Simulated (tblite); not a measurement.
Compound: C₇H₁₆N₂Si.
Cartesian coordinates in Å at the GFN2-xTB level; atoms count from 1:
```xyz
26
C7H16N2Si angstrom
C      3.1758   -0.8348    1.4463
C      2.1255   -1.2837    0.7864
C      1.5803   -0.6742   -0.4684
N      0.1268   -0.5249   -0.4078
N     -0.4407   -1.6891   -0.7693
C     -1.6616   -1.9940   -0.8652
C     -2.9297   -1.2310   -0.6173
Si    -0.5509    0.9632    0.2264
C      0.7867    1.8978    1.1949
C     -1.1345    2.0948   -1.1944
H      3.7301    0.0270    1.1108
H      3.5343   -1.3107    2.3434
H      1.5780   -2.1507    1.1305
H      1.7983   -1.3441   -1.3075
H      2.0420    0.2934   -0.6620
H     -1.8005   -3.0217   -1.1848
H     -3.7351   -1.6718   -1.2008
H     -2.8279   -0.1838   -0.8853
H     -3.2040   -1.2876    0.4359
H     -1.6296    0.6357    1.1681
H      0.3382    2.7275    1.7318
H      1.2772    1.2609    1.9232
H      1.5529    2.3122    0.5472
H     -1.9409    1.6589   -1.7770
H     -0.3218    2.3082   -1.8848
H     -1.4898    3.0451   -0.8069
```

Method: GFN2-xTB as coded in tblite; computed harmonic values from a numerical Hessian at the method's own geometry, unscaled. Against measured fundamentals such values can be off by several per cent, at times by over 20. Modes of hydrogen on silicon can be 10 to 20 % off. One conformer, not necessarily the lowest.

Harmonic wavenumbers (cm⁻¹): 28.9, 49.3, 61.0, 72.7, 76.0, 116.9, 138.1, 159.9, 168.5, 190.2, 194.6, 223.1, 281.1, 331.1, 348.3, 417.6, 474.6, 571.1, 618.7, 641.5, 689.0, 709.1, 724.7, 753.1, 785.5, 796.0, 834.6, 841.2, 859.6, 893.3, 907.3, 939.8, 986.1, 1002.7, 1025.3, 1063.6, 1086.5, 1132.6, 1156.2, 1250.7, 1267.6, 1306.9, 1353.1, 1378.0, 1382.4, 1393.8, 1415.1, 1436.1, 1478.2, 1480.2, 1486.1, 1487.5, 1495.3, 1500.1, 1716.1, 1739.0, 2209.6, 2928.1, 2992.6, 2995.0, 3012.3, 3023.6, 3029.8, 3038.0, 3040.5, 3042.0, 3050.3, 3056.4, 3060.9, 3069.9, 3094.5, 3120.7.

A = 1341, B = 868.4, C = 599.0 MHz; mass 156.108 u (most abundant isotopes); point group C1, symmetry number 1.

Question: What is the zero-point energy?

Answer: Half the sum of the wavenumbers: 47340 cm⁻¹ = 566.31 kJ/mol.

Question: Entropy at 350 K, 1 bar (ideal gas, RRHO, classical rotation)?

Answer: Translation 175.18, rotation 129.66, vibration 244.94: S = 549.8 J/(mol K).

Question: And Cp and H(350 K) − H(0)?

Answer: Cp = 251.11 J/(mol K), of which vibrations give 217.85 (their classical limit is 72 R = 598.6); H(350 K) − H(0) = 53.26 kJ/mol without the zero-point energy, 41.61 from vibrations.

Question: Blend soft modes into free rotors: weight 1/[1 + (100 cm⁻¹/ν̃)⁴] for the oscillator and the rest for a rotor with moment μB/(μ + B), μ = h/(8π²ν), B = 10⁻⁴⁴ kg m². What vibrational entropy results?

Answer: 218.20 J/(mol K) in place of 244.94, which changes −T·S at 350 K by +9.36 kJ/mol.

Question: Which modes carry the vibrational entropy at 350 K?

Answer: 28.9 cm⁻¹: 26.03; 49.3 cm⁻¹: 21.60; 61.0 cm⁻¹: 19.84; 72.7 cm⁻¹: 18.39; 76.0 cm⁻¹: 18.02; 116.9 cm⁻¹: 14.49 J/(mol K); the other 66 give 126.58 together.

Question: How do the functions run with temperature in this model?

Answer: 
```json
{"T (K)": "150", "S (J/(mol K))": "390.1", "Cp (J/(mol K))": "142.5", "H − H(0) (kJ/mol)": "14.04", "G − H(0) (kJ/mol)": "-44.47", "ln q(vib)": "6.39"}
{"T (K)": "250", "S (J/(mol K))": "475.1", "Cp (J/(mol K))": "195.6", "H − H(0) (kJ/mol)": "30.90", "G − H(0) (kJ/mol)": "-87.87", "ln q(vib)": "10.96"}
{"T (K)": "298.15", "S (J/(mol K))": "511.9", "Cp (J/(mol K))": "222.6", "H − H(0) (kJ/mol)": "40.97", "G − H(0) (kJ/mol)": "-111.64", "ln q(vib)": "13.01"}
{"T (K)": "400", "S (J/(mol K))": "585.0", "Cp (J/(mol K))": "277.2", "H − H(0) (kJ/mol)": "66.47", "G − H(0) (kJ/mol)": "-167.54", "ln q(vib)": "17.18"}
{"T (K)": "600", "S (J/(mol K))": "714.6", "Cp (J/(mol K))": "362.7", "H − H(0) (kJ/mol)": "130.96", "G − H(0) (kJ/mol)": "-297.80", "ln q(vib)": "24.88"}
{"T (K)": "900", "S (J/(mol K))": "879.1", "Cp (J/(mol K))": "447.6", "H − H(0) (kJ/mol)": "253.50", "G − H(0) (kJ/mol)": "-537.66", "ln q(vib)": "35.41"}
```

q(vib) and H(0) count from the zero-point level.

Hindered rotation and anharmonicity are outside this model. Other conformers, if any are populated, would add a mixing term that is left out. The structure is chiral; the term R ln 2 for an equal mix with its mirror image is left out.

Timing: the GFN2-xTB harmonic vibrations run behind this (26 atoms in its input) took 1.3 s of wall time on one thread of Arm Neoverse V2, with a peak memory of 0.19 GiB. The host was shared with other jobs, which can slow a run.
